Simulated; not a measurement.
`[OH][InH][ZnH]` + HBr → `[OH][InH][Br]` + `[ZnH2]` at 298.15 K and 1 bar (cleavage of the In–Zn bond).

Program: an electronic-structure code. Geometries: PBE0-D4/def2-TZVP. ΔE: electronic, gas phase. CCSD(T)/CBS is the MP2 limit (def2-TZVPP, def2-QZVPP) plus CCSD(T) − MP2 in def2-TZVPP, frozen cores. def2 core potentials past Kr. For Br, In outer-core shells are correlated without core-valence functions, which leaves a few kJ/mol of doubt a bond. Scalar relativity is left out up to krypton. One conformer a species, not always the lowest.

```json
{"species": "`[OH][InH][ZnH]`", "CCSD(T)/CBS energy (Eh)": "-2045.17442", "H − E (kJ/mol)": "84.7", "S (J/(mol·K))": "338.2"}
{"species": "HBr", "CCSD(T)/CBS energy (Eh)": "-2573.91920", "H − E (kJ/mol)": "24.6", "S (J/(mol·K))": "198.6"}
{"species": "`[OH][InH][Br]`", "CCSD(T)/CBS energy (Eh)": "-2839.57190", "H − E (kJ/mol)": "68.3", "S (J/(mol·K))": "325.9"}
{"species": "`[ZnH2]`", "CCSD(T)/CBS energy (Eh)": "-1779.54550", "H − E (kJ/mol)": "39.9", "S (J/(mol·K))": "200.9"}
```

H − E and S are ideal-gas, rigid-rotor, harmonic terms from PBE0-D4/def2-TZVP, for one conformer and one mirror image of each species. 1 Eh = 2625.50 kJ/mol, R = 8.31446 J/(mol·K).

By hand: ΔE, ΔH, ΔS and ΔG.

ΔE = (-2839.57190) + (-1779.54550) − (-2045.17442) − (-2573.91920) = -0.02378 Eh = -62.4 kJ/mol. Δ(H − E) = 68.3 + 39.9 − 84.7 − 24.6 = -1.1, so ΔH = -63.5 kJ/mol. ΔS = 325.9 + 200.9 − 338.2 − 198.6 = -10.0 J/(mol·K). ΔG = -63.5 − 298.15 × (-10.0)/1000 = -60.5 kJ/mol.

By hand: the equilibrium constant, and the temperature at which ΔG would vanish if ΔH and ΔS stayed fixed.

log₁₀ K = −ΔG/(RT ln 10) = 10.6. ΔG = 0 at ΔH/ΔS = 6350 K, far beyond where these terms or the molecules hold.

The number of gas molecules stays the same, so ΔS is small and ΔH decides. A doubt of 5 kJ/mol in ΔE shifts log₁₀ K by 0.9 here. Other conformers and mirror images would add mixing entropy, several J/(mol·K) or more a flexible species. These are equilibria of isolated gas molecules and say nothing of rates. Largest T1 diagnostic: 0.017 (customary marks: 0.02 for closed shells, 0.045 for open ones).

Wall-clock times of runs on species here (2 to 6 atoms): PBE0-D4/def2-TZVPP single point (4 runs), 0.5 to 3.1 s each on 2 to 4 threads; CCSD(T)/def2-QZVPP single point, 6.5 s on 2 threads; MP2/def2-QZVPP single point, 10 s on 2 threads; PBE0-D4/def2-TZVP relaxation (4 runs), 2.5 to 25 s each on 2 to 4 threads; CCSD(T)/def2-TZVPP single point (2 runs), 0.89 to 51 s each on 2 threads; PBE0-D4/def2-TZVP vibrational analysis (4 runs), 3.5 to 70 s each on 2 to 4 threads. They ran on AMD EPYC 7R13 or Arm Neoverse V1 (where recorded). Some hosts were shared, so the times are rough. The program was a development build.
